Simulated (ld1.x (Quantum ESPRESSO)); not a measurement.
**Pseudopotential generation for Mo: TM, PBE, scalar-relativistic.**

ld1.x (Quantum ESPRESSO) 7.5 input, shortened:

```
&input
   title='Mo', zed=42., rel=1, dft='PBE', iswitch=3,
   config='[Kr] 4d5 5s0.75 5p0'
 /
 &inputp
   pseudotype=2, tm=.true., lloc=-1, rcloc=2.40,
   nlcc=.false.
 /
3
5S  1  0   0.75   0.00  2.70  2.70  0.0
5P  2  1   0.00   0.00  3.65  3.65  0.0
4D  3  2   5.00   0.00  1.90  1.90  0.0
 &test
   configts(1)='4d5 5s0.75 5p0'
 /
```

All-electron outer shells of the reference configuration (PBE, scalar-relativistic, ld1.x):

| shell | level (eV) | outermost node (bohr) | outermost maximum (bohr) |
| --- | --- | --- | --- |
| 4s | -65.91 | 0.51 | 0.99 |
| 4p | -40.06 | 0.52 | 1.08 |
| 5s | -5.45 | 1.34 | 2.89 |
| 4d | -5.31 | 0.53 | 1.38 |
| 5p | -2.16 | 1.54 | 3.91 |

**Question.** Estimate the cutoffs (Ry, on a coarse ladder) from which the occupation-weighted sum of valence levels, in a spherical-Bessel basis at the reference potential, stays within 10 and 1 mRy of its value at 400 Ry.

**Answer.** 40 Ry and 50 Ry.

**Question.** What does a ghost test show?

**Answer.** Ghost state, extra bound levels that the all-electron valence spectrum of the same l lacks: s at -5.1 eV. A true bound ghost makes a file unfit for plane-wave use. The logarithmic derivative shows an extra or strongly shifted pseudo pole above the reference energy (p near 1.68 Ry).

**Question.** Which valence shell sets the plane-wave cutoff?

**Answer.** 4d: its level needs 40 Ry to come within 1 mRy, against 8 Ry for 5s.

Its largest configuration-test error is -157 meV (4d2 5s0 5p0). 2 of 7 tests not solved or not reliable. Not counted: 4d5 5s1 5p0 (solver errors, printed error -2.8 eV); 4d4 5s2 5p0 (solver errors, printed error -12.3 eV).

Time and hardware: the run behind this took 1.3 s (wall time) on one thread (processor not recorded).
